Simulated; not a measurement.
The numbers below are computed, except where a source is named.
Ar IV, configuration [Ne] 3s2 3p3 (the NIST ground configuration). Code: a radial shooting solver on a logarithmic mesh with Libxc functionals. Model: scalar-relativistic Kohn-Sham, HCTH/407, spin-unpolarised, spherical densities, finite nucleus; Fermi nuclear charge, rms radius 3.4274 fm.

Radial electron density D(r) = 4 pi r^2 rho(r):

```
   r/bohr * D(r) (the largest magnitude, 21.1, reaches the edge; | marks zero)
 0.005348 |  *
 0.006078 |   *
 0.006908 |    *
 0.007851 |     *
 0.008923 |       *
  0.01022 |        *
  0.01162 |           *
  0.01321 |             *
  0.01501 |                *
  0.01706 |                   *
  0.01939 |                       *
  0.02221 |                            *
  0.02525 |                                *
  0.02869 |                                     *
  0.03261 |                                         *
  0.03706 |                                             *
  0.04212 |                                                 *
  0.04788 |                                                    *
  0.05485 |                                                     *
  0.06234 |                                                     *
  0.07085 |                                                    *
  0.08053 |                                                 *
  0.09153 |                                              *
    0.104 |                                          *
   0.1192 |                                      *
   0.1355 |                                     *
    0.154 |                                     *
    0.175 |                                        *
   0.1989 |                                            *
    0.226 |                                                 *
    0.259 |                                                     *
   0.2943 |                                                      *
   0.3345 |                                                    *
   0.3802 |                                               *
   0.4321 |                                      *
   0.4911 |                             *
   0.5626 |                    *
   0.6395 |              *
   0.7268 |           *
    0.826 |          *
   0.9388 |          *
    1.067 |           *
    1.213 |           *
    1.389 |         *
    1.579 |       *
    1.795 |    *
     2.04 |  *
    2.318 | *
    2.635 |*
    3.019 *
    3.431 *
      3.9 *
    4.432 *
    5.037 *
```

D(r) has 3 maxima, at r = 0.0585, 0.292, 1.12 bohr, and minima at 0.141, 0.819 bohr, inside which lie 2.17, 10.38 electrons.

Run time: the calculation behind this took 0.13 s on one thread (processor not recorded).
